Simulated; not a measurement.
The uranium ion U3+, 89 electrons, occupied as [Rn] 5f2 6d1 (not the ground configuration). Method: Dirac Kohn-Sham, PBE, spin-unpolarised, spherical densities, point nucleus; open shells fill j = l - 1/2 first; computed with a radial shooting solver on a logarithmic mesh with Libxc functionals.

Normalised radial functions P(r) = r R(r) (large component), r in bohr:

r	6s1/2	6d3/2	6d5/2
0.0006365	0.0505	0.0000	0.0000
0.0008626	0.0616	0.0000	0.0000
0.001169	0.0744	0.0000	0.0000
0.001584	0.0887	0.0001	0.0000
0.002165	0.1041	0.0001	0.0000
0.002934	0.1183	0.0003	0.0001
0.003976	0.1290	0.0005	0.0002
0.005388	0.1320	0.0011	0.0006
0.007303	0.1216	0.0022	0.0013
0.009897	0.0907	0.0044	0.0030
0.01341	0.0341	0.0089	0.0065
0.01818	-0.0471	0.0177	0.0138
0.02483	-0.1386	0.0342	0.0282
0.03366	-0.1957	0.0611	0.0527
0.04562	-0.1655	0.0998	0.0896
0.06182	-0.0160	0.1421	0.1327
0.08378	0.1921	0.1630	0.1593
0.1136	0.2752	0.1215	0.1288
0.1539	0.0668	-0.0067	0.0116
0.2086	-0.2942	-0.1695	-0.1511
0.2849	-0.3353	-0.2218	-0.2218
0.3862	0.1437	-0.0489	-0.0735
0.5233	0.5606	0.2394	0.2096
0.7093	0.2391	0.3541	0.3515
0.9613	-0.5715	0.1135	0.1503
1.303	-1.0071	-0.3368	-0.2832
1.766	-0.7822	-0.6783	-0.6434
2.393	-0.3373	-0.7085	-0.7091
3.269	-0.0750	-0.4753	-0.4988
4.43	-0.0081	-0.2057	-0.2267
6.004	-0.0003	-0.0498	-0.0580
8.138	0.0000	-0.0056	-0.0070

6s1/2: eigenvalue -73.091 eV, 5 radial nodes at r = 0.0154, 0.0633, 0.163, 0.359, 0.779 bohr, <r> = 1.45 bohr, 90 % of the charge inside 2.06 bohr. 6d3/2: eigenvalue -24.048 eV, 3 radial nodes at r = 0.152, 0.407, 1.04 bohr, <r> = 2.44 bohr, 90 % of the charge inside 3.57 bohr. 6d5/2 (empty): eigenvalue -23.150 eV, 3 radial nodes at r = 0.157, 0.420, 1.08 bohr, <r> = 2.52 bohr, 90 % of the charge inside 3.69 bohr.

Timing: the calculation behind this took 0.22 s (wall time) on one thread (processor not recorded).
